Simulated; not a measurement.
Reactions of `N[SiH2]O[Si](N)(Cl)Cl`.

Isolated molecules relaxed with PBE0-D4/def2-TZVP; ΔE leaves out vibrations. CBS: MP2 limit from def2 TZ/QZ plus the TZ coupled-cluster correction, frozen cores. This one scheme is used for every species, atoms too. DFT in def2-TZVPP. B3LYP here is the variant with VWN-RPA as its local correlation; programs differ in this. No spin–orbit coupling; open shells (•) take unrestricted orbitals. Spin–orbit coupling would lower the free atoms: a little for Cl, O, Si. Elements past krypton have def2 core potentials. Bonds to Sn are less sure, by a few kJ/mol each and by 10 to 20 or more in all where they break to atoms, as the def2 sets lack core-valence functions. One conformer a species, not always the lowest. Close contacts that the SMILES don't draw, and that count in the energies: H···Al 1.86 Å in `N[SiH2]B[CH2][AlH2]`.

```json
{"reaction": "`N[SiH2]O[Si](N)(Cl)Cl` → `N[SiH2][O]`• + `N[Si](Cl)Cl`•", "B3LYP-D4 (kcal/mol)": "133.2", "ωB97X-V (kcal/mol)": "138.6", "MP2/CBS(def2) (kcal/mol)": "152.4", "B2PLYP (kcal/mol)": "135.1", "CCSD(T)/CBS(def2) (kcal/mol)": "142.9"}
{"reaction": "`N[SiH2]O[Si](N)(Cl)Cl` + `B[CH2][AlH2]` → `N[SiH2]B[CH2][AlH2]` + `N[Si](O)(Cl)Cl`", "B3LYP-D4 (kcal/mol)": "30.9", "ωB97X-V (kcal/mol)": "29.2", "MP2/CBS(def2) (kcal/mol)": "30.3", "B2PLYP (kcal/mol)": "31.2", "CCSD(T)/CBS(def2) (kcal/mol)": "28.8"}
{"reaction": "`N[SiH2]O[Si](N)(Cl)Cl` + `CC1C=C1` → `N[SiH2]O[SiH](N)Cl` + `CC1(Cl)C=C1`", "B3LYP-D4 (kcal/mol)": "32.3", "ωB97X-V (kcal/mol)": "32.6", "MP2/CBS(def2) (kcal/mol)": "33.5", "B2PLYP (kcal/mol)": "32.6", "CCSD(T)/CBS(def2) (kcal/mol)": "33.1"}
{"reaction": "`N[SiH2]O[Si](N)(Cl)Cl` → 2 Cl• + 6 H• + 2 N• + O• + 2 Si•", "B3LYP-D4 (kcal/mol)": "1132.2", "ωB97X-V (kcal/mol)": "1143.5", "MP2/CBS(def2) (kcal/mol)": "1166.4", "B2PLYP (kcal/mol)": "1118.8", "CCSD(T)/CBS(def2) (kcal/mol)": "1139.5"}
{"reaction": "`N[SiH2]O[Si](N)(Cl)Cl` + `[SnH4]` → `N[SiH](Cl)Cl` + `N[SiH2][O][SnH3]`", "B3LYP-D4 (kcal/mol)": "24.9", "ωB97X-V (kcal/mol)": "24.0", "MP2/CBS(def2) (kcal/mol)": "22.2", "B2PLYP (kcal/mol)": "23.2", "CCSD(T)/CBS(def2) (kcal/mol)": "22.5"}
{"reaction": "`N[SiH2]O[Si](N)(Cl)Cl` + `C[Si](N)(Cl)Cl` → `N[Si](Cl)(Cl)[Si](N)(Cl)Cl` + `CO[SiH2]N`", "B3LYP-D4 (kcal/mol)": "57.1", "ωB97X-V (kcal/mol)": "58.5", "MP2/CBS(def2) (kcal/mol)": "62.5", "B2PLYP (kcal/mol)": "59.8", "CCSD(T)/CBS(def2) (kcal/mol)": "60.3"}
{"reaction": "`N[SiH2]O[Si](N)(Cl)Cl` + `N[SiH](O)Cl` → `N[SiH2]O[SiH](N)Cl` + `N[Si](O)(Cl)Cl`", "B3LYP-D4 (kcal/mol)": "1.2", "ωB97X-V (kcal/mol)": "1.2", "MP2/CBS(def2) (kcal/mol)": "1.4", "B2PLYP (kcal/mol)": "1.3", "CCSD(T)/CBS(def2) (kcal/mol)": "1.2"}
```

Largest T1 diagnostic: 0.018, for `N[SiH2][O]`•.

Wall times of runs on species here (5 to 14 atoms): PBE0-D4/def2-TZVPP single point (16 runs), 0.6 to 6 s each on 2 to 4 threads, plus one NVIDIA H100 GPU for 3 of the runs; wB97X-V/def2-TZVPP single point (16 runs), 2.5 to 17 s each on 2 to 4 threads, plus one NVIDIA H100 GPU for 3 of the runs; CCSD(T)/def2-TZVPP single point (16 runs), 2.7 s to 14 min each on 2 to 4 threads, plus one NVIDIA H100 GPU for 7 of the runs; PBE0-D4/def2-TZVP vibrational analysis (9 runs), 22 s to 2.9 min each on 2 to 4 threads. They ran on various AMD EPYC and Arm Neoverse processors (where recorded). Some hosts and some GPUs were shared with other jobs. The program was a development build.
